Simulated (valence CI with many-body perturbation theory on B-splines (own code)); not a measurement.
Level structure of Th39+

Computed by valence CI with perturbative core correlation (CI+MBPT): five valence electrons over a frozen Dirac-Fock core [Kr] 4d10, radial functions for each j: 7 s, 7 p, 7 d, 7 f, 4 g, 2 h, with the one-electron correlation potential Σ1 (screened to all orders), the two-electron term Σ2, the three-electron term Σ3, Breit, model QED; selected single and double excitations, second order for the rest, scaled by the run's own slope (own B-spline code, finite nucleus).

The last digits are not significant, and no measured levels were compared; by estimate large intervals hold to a few tenths of a per cent, small ones and those within an open d or f shell to about a per cent. Among the levels kept, up to 950 cm⁻¹ of a level comes from second order outside the variational space, and about a tenth of that is noise between levels of different J, which matters for small intervals. Only levels of the ground parity were solved; by the run's estimate the other parity begins above the list, which can be wrong where configurations are misplaced.

Levels 1 to 45 of 194, with energies above the lowest level, (4f5/2^5) J=5/2. "Leading %" is the weight of the configuration and term that name the level; weights of strongly mixed levels are sums over their largest components and can fall short. In the jj column 3d3/2^4 stands for four electrons in 3d with j = 3/2. Lifetimes count E1, E2, E3, M1 and M2 decay at the calculated energies, and are blank where another channel may lead or the interval is too uncertain; long ones can be off by a factor of two.

```
No.  Configuration  Term     J  E (cm⁻¹)  Leading %              Leading jj       g  Lifetime
  1            4f⁵   ⁴G°   5/2       0.0         36          4f5/2^5 (89 %)   0.671          
  2            4f⁵   ⁶H°   7/2     66716         52    4f5/2^4 4f7/2 (90 %)   0.937   72.3 μs
  3            4f⁵   ⁶H°   5/2     78421         31    4f5/2^4 4f7/2 (85 %)   0.929   79.2 μs
  4            4f⁵   ⁶F°   3/2     84242         40    4f5/2^4 4f7/2 (93 %)   0.862    136 μs
  5            4f⁵   ⁶F°   1/2     94162         52    4f5/2^4 4f7/2 (83 %)  -0.238   14.7 ms
  6            4f⁵   ⁶H°   9/2    101260         47    4f5/2^4 4f7/2 (69 %)   1.024    501 μs
  7            4f⁵   ²L°  15/2    107550         25    4f5/2^4 4f7/2 (95 %)   1.002          
  8            4f⁵   ⁶H°  11/2    115330         26    4f5/2^4 4f7/2 (77 %)   1.037   10.1 ms
  9            4f⁵   ⁶F°   7/2    120790         34    4f5/2^4 4f7/2 (61 %)   1.163    223 μs
 10            4f⁵   ⁴I°  13/2    121160         24    4f5/2^4 4f7/2 (81 %)   1.027   27.5 ms
 11            4f⁵   ⁶F°   9/2    140650         22    4f5/2^4 4f7/2 (65 %)   1.167    557 μs
 12            4f⁵   ⁶F°   5/2    155890         32    4f5/2^4 4f7/2 (48 %)   1.330   81.9 μs
 13            4f⁵   ⁴G°  11/2    161260         29    4f5/2^4 4f7/2 (57 %)   1.195    632 μs
 14            4f⁵   ⁴I°   9/2    170260         33  4f5/2^3 4f7/2^2 (79 %)   0.984   33.0 μs
 15            4f⁵   ⁶H°   5/2    171250         23  4f5/2^3 4f7/2^2 (78 %)   0.941   27.7 μs
 16            4f⁵   ⁴M°  15/2    176340         33  4f5/2^3 4f7/2^2 (92 %)   1.079   81.5 μs
 17            4f⁵   ⁴F°   3/2    176950         33  4f5/2^3 4f7/2^2 (68 %)   1.033   59.2 μs
 18            4f⁵   ⁴K°  11/2    179350         36  4f5/2^3 4f7/2^2 (71 %)   1.027   64.5 μs
 19            4f⁵   ⁴F°   3/2    180750         24    4f5/2^4 4f7/2 (50 %)   1.381   96.6 μs
 20            4f⁵   ⁶H°  13/2    182300         38  4f5/2^3 4f7/2^2 (77 %)   1.045   88.0 μs
 21            4f⁵   ²P°   1/2    187830         59  4f5/2^3 4f7/2^2 (82 %)   0.298   40.3 μs
 22            4f⁵   ⁴H°   7/2    192820         33  4f5/2^3 4f7/2^2 (70 %)   0.963   47.3 μs
 23            4f⁵   ⁴M°  17/2    192970         56  4f5/2^3 4f7/2^2 (98 %)   1.015   90.3 μs
 24            4f⁵   ⁴G°   7/2    200490         40  4f5/2^3 4f7/2^2 (78 %)   1.005   50.6 μs
 25            4f⁵   ⁶F°   9/2    209640         29  4f5/2^3 4f7/2^2 (59 %)   1.046   69.5 μs
 26            4f⁵   ⁴L°  15/2    212150         51  4f5/2^3 4f7/2^2 (92 %)   1.000    135 μs
 27            4f⁵   ⁴H°   9/2    212720         31  4f5/2^3 4f7/2^2 (88 %)   1.033    116 μs
 28            4f⁵   ²D°   5/2    214810         25  4f5/2^3 4f7/2^2 (55 %)   1.061   48.8 μs
 29            4f⁵   ⁴M°  19/2    214880         38  4f5/2^3 4f7/2^2 (90 %)   1.038   5.16 ms
 30            4f⁵   ²N°  21/2    219010         46  4f5/2^3 4f7/2^2 (95 %)   1.045    1.32 s
 31            4f⁵   ⁴H°  11/2    219180         25  4f5/2^3 4f7/2^2 (84 %)   1.074    150 μs
 32            4f⁵   ²M°  17/2    222510         47  4f5/2^3 4f7/2^2 (96 %)   1.005   25.8 ms
 33            4f⁵   ⁴K°  13/2    222700         54  4f5/2^3 4f7/2^2 (90 %)   0.974    160 μs
 34            4f⁵   ⁴P°   3/2    222710         33  4f5/2^3 4f7/2^2 (72 %)   1.385   91.1 μs
 35            4f⁵   ⁴I°  13/2    226410         33  4f5/2^3 4f7/2^2 (92 %)   1.057    107 μs
 36            4f⁵   ⁶P°   7/2    228210         31  4f5/2^3 4f7/2^2 (60 %)   1.381    129 μs
 37            4f⁵   ⁴F°   5/2    229290         40  4f5/2^3 4f7/2^2 (80 %)   0.873   88.2 μs
 38            4f⁵   ⁴F°   9/2    234980         26  4f5/2^3 4f7/2^2 (83 %)   1.080   61.6 μs
 39            4f⁵   ²I°  11/2    236410         27  4f5/2^3 4f7/2^2 (50 %)   1.051   83.9 μs
 40            4f⁵   ²K°  15/2    243930         34  4f5/2^3 4f7/2^2 (78 %)   1.091    113 μs
 41            4f⁵   ⁴G°   5/2    244940         34  4f5/2^3 4f7/2^2 (84 %)   1.162   38.6 μs
 42            4f⁵   ⁴G°   7/2    249900         29  4f5/2^3 4f7/2^2 (71 %)   1.061   55.1 μs
 43            4f⁵   ²H°  11/2    253070         47  4f5/2^3 4f7/2^2 (81 %)   1.031   74.2 μs
 44            4f⁵   ²D°   3/2    254870         24  4f5/2^3 4f7/2^2 (89 %)   1.321   94.6 μs
 45            4f⁵   ⁴F°   7/2    256590         18  4f5/2^3 4f7/2^2 (73 %)   1.152    358 μs
```

Where two levels of one J and parity lie close, their mixing, g and order are uncertain.

The ionisation energy to 4f⁴ ⁵I4 of the next ion comes out as 1750.1 eV (NIST: 1760 ± 90 eV (theoretical)). All 194 levels together are meant to be complete up to 632970 cm⁻¹.

Run time: the calculation behind this took 5.1 min (wall time) on one thread of Intel Xeon at 2.3 GHz. The host was shared with other jobs.
